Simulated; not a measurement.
The numbers below are computed, except where a source is named.
All-electron atom: Mg4+ in [He] 2s2 2p4 (the NIST ground configuration).

Code: a radial shooting solver on a logarithmic mesh with Libxc functionals. Model: non-relativistic Kohn-Sham, r2SCAN, spin-polarised, spherical densities, point nucleus; open shells are filled with parallel spins first; meta-GGA in the generalised Kohn-Sham scheme.

Energy parts (eV):
total: -5229.629
kinetic: 5223.001
electron-nucleus: -11855.205
Hartree: 1786.875
exchange-correlation: -384.300

Orbitals (lengths in bohr, moments of r in powers of bohr; <r^-3> diverges for s and p1/2; r(90%) holds 90 % of the orbital's charge):
| orbital | occ. | eigenvalue (eV) | <1/r> | <r^-3> | r(90%) |
|---|---|---|---|---|---|
| 1s up | 1 | -1367.198 | 11.58 | - | 0.234 |
| 1s down | 1 | -1363.339 | 11.61 | - | 0.233 |
| 2s up | 1 | -166.4077 | 2.269 | - | 1.01 |
| 2s down | 1 | -158.7851 | 2.221 | - | 1.03 |
| 2p up | 3 | -133.5363 | 2.167 | 31.56 | 0.993 |
| 2p down | 1 | -124.6659 | 2.120 | 30.20 | 1.02 |

The highest occupied level is 2p down at -124.67 eV. Summed over all electrons, <r^2> = 2.858 bohr^2, which gives a Langevin (diamagnetic) susceptibility term of -2.26 x 10^-6 cm^3/mol.

The calculation behind this took 0.1 s on one thread (processor not recorded).
